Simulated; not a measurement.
Neutral moscovium, 115 electrons, occupied as [Rn] 5f14 6d10 7s2 7p3 (a chosen configuration; the ground configuration is not known).

Calculated with a radial shooting solver on a logarithmic mesh with Libxc functionals: scalar-relativistic Kohn-Sham, SCAN, spin-polarised, spherical densities, finite nucleus; open shells are filled with parallel spins first (spin-orbit coupling, left out, can overturn this in heavy ions); meta-GGA in the generalised Kohn-Sham scheme; Fermi nuclear charge, rms radius 6.1 fm (estimated from 0.836 A^(1/3) + 0.57 fm).

Energy parts (eV):
| part | energy |
|---|---|
| total | -1372385.11 |
| kinetic | 1862606.16 |
| electron-nucleus | -3698590.24 |
| Hartree | 483170.35 |
| exchange-correlation | -19571.39 |

Orbitals (lengths in bohr, moments of r in powers of bohr; r(90%) holds 90 % of the orbital's charge):
orbital  occ.  eigenvalue (eV)      <r^2>      <r^4>  r(90%)
1s up       1        -207047.6  0.0001275  5.219e-08  0.0179
1s down     1        -207047.6  0.0001275  5.219e-08  0.0179
2s up       1        -42784.40   0.001845  6.214e-06  0.0621
2s down     1        -42784.39   0.001845  6.214e-06  0.0621
2p up       3        -31477.00   0.001988  8.051e-06  0.0662
2p down     3        -31476.98   0.001988  8.051e-06  0.0662
3s up       1        -11567.90    0.01208  0.0002229   0.151
3s down     1        -11567.87    0.01208  0.0002229   0.151
3p up       3        -8558.022    0.01490  0.0003484   0.170
3p down     3        -8557.999    0.01490  0.0003484   0.170
3d up       5        -6830.178    0.01283  0.0002852   0.162
3d down     5        -6830.157    0.01283  0.0002852   0.162
4s up       1        -3364.545    0.05395   0.004144   0.312
4s down     1        -3364.523    0.05395   0.004145   0.312
4p up       3        -2391.256    0.06961   0.006992   0.357
4p down     3        -2391.240    0.06961   0.006992   0.357
4d up       5        -1731.977    0.07534   0.008562   0.377
4d down     5        -1731.956    0.07534   0.008562   0.377
4f up       7        -1135.274    0.06772   0.007665   0.368
4f down     7        -1135.249    0.06772   0.007665   0.368
5s up       1        -900.9260     0.2067    0.05898   0.604
5s down     1        -900.9363     0.2067    0.05901   0.604
5p up       3        -576.2873     0.2801     0.1097   0.706
5p down     3        -576.3626     0.2802     0.1097   0.706
5d up       5        -332.9065     0.3561     0.1841   0.806
5d down     5        -332.9727     0.3562     0.1843   0.806
5f up       7        -112.2357     0.4965     0.4002   0.979
5f down     7        -112.2022     0.4968     0.4015   0.979
6s up       1        -175.2020     0.8316     0.9607    1.21
6s down     1        -175.4999     0.8359     0.9729    1.22
6p up       3         -85.6319      1.302      2.425    1.53
6p down     3         -86.2423      1.307      2.436    1.53
6d up       5         -21.7265      2.514      10.50    2.19
6d down     5         -21.8302      2.418      9.372    2.14
7s up       1         -18.8483      5.069      39.43    3.09
7s down     1         -17.6817      4.663      32.41    2.93
7p up       3          -5.2262      11.56      216.2    4.73

The highest occupied level is 7p up at -5.226 eV. The electron density at the nucleus is 5.382e+07 e/bohr^3 (large components only). Spin moment in Bohr magnetons: 3. The spin density at the nucleus is -323.0 e/bohr^3 (1s -4.3, 2s 1.7, 3s 3.6, 4s 4.9, 5s 19.1, 6s 68.7, 7s -416.7). The density falls to 0.001 e/bohr^3 at r = 4.86 bohr.

The run behind this took 0.76 s on one thread (processor not recorded).
